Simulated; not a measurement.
Np V, configuration [Rn] 5f3. Calculated with a radial shooting solver on a logarithmic mesh with Libxc functionals: scalar-relativistic Kohn-Sham, LDA (Slater exchange, Perdew-Wang correlation), spin-polarised, spherical densities, finite nucleus; open shells are filled with parallel spins first (spin-orbit coupling, left out, can overturn this in heavy ions); Fermi nuclear charge, rms radius 5.7436 fm.

Unscreened Slater integrals over Kohn-Sham orbitals (hartree). They are taken over the spin-up orbitals.

| integral | value |
|---|---|
| F0(5f,5f) | 0.71574 |
| F2(5f,5f) | 0.35926 |
| F4(5f,5f) | 0.23487 |
| F6(5f,5f) | 0.17242 |
| F0(5f,6p) | 0.59230 |
| F2(5f,6p) | 0.27286 |
| G2(5f,6p) | 0.18523 |
| G4(5f,6p) | 0.13738 |
| F0(5f,6s) | 0.66743 |
| G3(5f,6s) | 0.21911 |
| F0(5f,5d) | 0.83557 |
| F2(5f,5d) | 0.39565 |
| F4(5f,5d) | 0.25411 |
| G1(5f,5d) | 0.46684 |
| G3(5f,5d) | 0.28837 |
| G5(5f,5d) | 0.20572 |
| F0(6p,6p) | 0.53265 |
| F2(6p,6p) | 0.29318 |
| F0(6p,6s) | 0.57614 |
| G1(6p,6s) | 0.36296 |
| F0(6p,5d) | 0.64526 |
| F2(6p,5d) | 0.22145 |
| G1(6p,5d) | 0.066232 |
| G3(6p,5d) | 0.063605 |
| F0(6s,6s) | 0.63887 |
| F0(6s,5d) | 0.74903 |
| G2(6s,5d) | 0.13186 |
| F0(5d,5d) | 1.0460 |
| F2(5d,5d) | 0.55450 |
| F4(5d,5d) | 0.37790 |

Derived for the open shells (J is the average intra-shell exchange parameter used in DFT+U). 5f: F4/F2 = 0.654, F6/F2 = 0.480, J = (286 F2 + 195 F4 + 250 F6)/6435 = 0.02978 hartree.

Timing: the run behind this took 0.31 s (wall time) on one thread (processor not recorded).
